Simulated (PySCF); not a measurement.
Delta-SCF ions had no search for a lower state. Excitations are Tamm–Dancoff values on a coarser integration grid. The basis has no diffuse functions, so Rydberg states are missing or too high.

Cartesian coordinates (Å):
```xyz
10

O     -1.4155     0.7485    -0.7716
C     -1.2004    -0.2482     0.1933
O      0.0500    -0.1273     0.8267
Si     1.4893    -0.1327     0.0033
H     -1.4709     1.6027    -0.3263
H     -1.9527    -0.2143     0.9856
H     -1.2690    -1.1952    -0.3480
H      1.7827     1.1813    -0.6123
H      1.4623    -1.1699    -1.0572
H      2.5242    -0.4449     1.0099
```
Charge 0, multiplicity 1.

Question: Predict the LUMO, total energy, dipole moment, vertical ionisation energy (Delta-SCF) and T1 excitation (TDA) from PySCF 2.14.0 with ωB97X-D3(BJ)/def2-TZVP // B3LYP-D3(BJ)/def2-TZVP.

Answer: 
```yaml
LUMO: 2.33 eV
total_energy: -481.8430 Ha
dipole_moment: 0.90 D
vertical ionisation energy (Delta-SCF): 10.98 eV
T1 excitation (TDA): 7.48 eV
```
